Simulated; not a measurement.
Consider the isomerisation: `N[Si]1(O)C[SiH2]1` → `N[C@H]1O[Si@@H]1[SiH3]`.

Isolated molecules relaxed with PBE0-D4/def2-TZVP; ΔE leaves out vibrations. CBS: MP2 limit from def2 TZ/QZ plus the TZ coupled-cluster correction, frozen cores. DFT in def2-TZVPP. B3LYP here is the variant with VWN-RPA as its local correlation; programs differ in this. Each species was taken in one conformer, which may not be the lowest.

```csv
level,ΔE (kJ/mol),difference from CCSD(T)/CBS
PBE-D4,180.4,-21.8
r2SCAN-D4,197.3,-4.9
PBE0-D4,194.5,-7.7
B3LYP-D4,189.2,-13.0
ωB97X-V,188.9,-13.3
ωB97M-V,201.5,-0.7
B2PLYP,193.1,-9.1
PBE,178.0,-24.2
r2SCAN,196.8,-5.4
PBE0,192.4,-9.8
B3LYP,185.2,-17.0
HF/def2-TZVPP,197.2,-5.0
MP2/def2-TZVPP,207.8,5.6
SCS-MP2/def2-TZVPP,196.4,-5.8
CCSD/def2-TZVPP,198.6,-3.6
CCSD(T)/def2-TZVPP,196.0,-6.2
HF/def2-QZVPP,197.5,-4.7
MP2/def2-QZVPP,211.4,9.2
SCS-MP2/def2-QZVPP,200.5,-1.7
HF/CBS(def2),197.5,-4.7
MP2/CBS(def2),213.9,11.7
CCSD/CBS(def2),204.7,2.5
CCSD(T)/CBS,202.2,0
```

Largest T1 diagnostic among the species: 0.015.

From PBE to PBE0 (25 % exact exchange), in def2-TZVPP and without D4, ΔE moves by +14.5 kJ/mol. The D4 term adds +4.0 kJ/mol with B3LYP and +2.1 kJ/mol with PBE0; it sums over pairs of atoms, weighted by their polarisabilities, and B3LYP, whose exchange is more repulsive, gets the larger term.

CCSD(T)/CBS has its own doubt, a few kJ/mol and more with outer-core shells, so smaller differences from it don't rank the levels.

Wall-clock times of runs on species here (12 atoms): PBE-D4/def2-TZVPP single point (2 runs), 2.8 to 2.9 s each; B3LYP-D4/def2-TZVPP single point (2 runs), 6 s each; MP2/def2-QZVPP single point (2 runs), 25 to 29 s each; PBE0-D4/def2-TZVP vibrational analysis, 3.1 min. They ran on 4 threads of Arm Neoverse V1 or Intel Xeon Platinum 8259CL. The hosts were shared, so the times are rough. The program was a development build.
